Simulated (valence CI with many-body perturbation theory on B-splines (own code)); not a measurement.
Values are calculated unless marked as measured or tabulated.
## Bh CIII in three bases

Method: valence CI with perturbative core correlation (CI+MBPT): three valence electrons over a frozen Dirac-Fock core [He], a basis of 9 s, 9 p, 8 d, 6 f, 3 g, 1 h functions for each j, with the one-electron correlation potential Σ1 (screened to all orders), the two-electron term Σ2, the three-electron term Σ3, Breit, model QED; selected single and double excitations, second order for the rest, scaled by the run's own slope (own B-spline code, finite nucleus).

No measured spectrum was set against this ion. As an estimate, large intervals hold to a few tenths of a per cent, small ones and those within an open d or f shell to about a per cent.

The reference run has the lowest level (2s^2 2p1/2) J=1/2 and an ionisation energy of 46870.9 eV. Its largest variational space holds 8472 state functions.

Levels are named by their leading jj configuration (3d3/2^4 stands for four electrons in 3d with j = 3/2), which in mixed levels can hold well under half, so a name can repeat and another be missing. Letters in brackets count levels of one name in rising energy.

Changed runs:
A. basis 6 s, 6 p, 5 d, 3 f, 1 g
B. basis 5 s, 5 p, 4 d, 2 f

Excitation energies of the reference run in eV, and shifts in cm⁻¹:

```
                     Level  Reference       A       B
        (2s 2p1/2^2) J=1/2        512    -290   -1050
        (2s^2 2p3/2) J=3/2       8882    +614    +452
(2s 2p1/2 2p3/2) J=3/2 [a]       9227    +302    -613
    (2s 2p1/2 2p3/2) J=5/2       9264   +1256    +813
(2s 2p1/2 2p3/2) J=3/2 [b]       9404    +946    +644
    (2s 2p1/2 2p3/2) J=1/2       9409    +906    +363
     (2p1/2^2 2p3/2) J=3/2       9919     -55   -1139
        (2s 2p3/2^2) J=5/2      18136   +1139    +297
        (2s 2p3/2^2) J=1/2      18327    +859    +176
        (2s 2p3/2^2) J=3/2      18329   +1167    +660
     (2p1/2 2p3/2^2) J=3/2      18707    +719    -449
     (2p1/2 2p3/2^2) J=5/2      18720   +1152    +412
    Ionisation energy (eV)    46870.9  +0.093  +0.019
```

Time and hardware: 3 timed runs behind this took 2.9 to 7 s of wall time each, on one thread of Intel Xeon 6975P-C (Granite Rapids). The hosts were shared with other jobs.
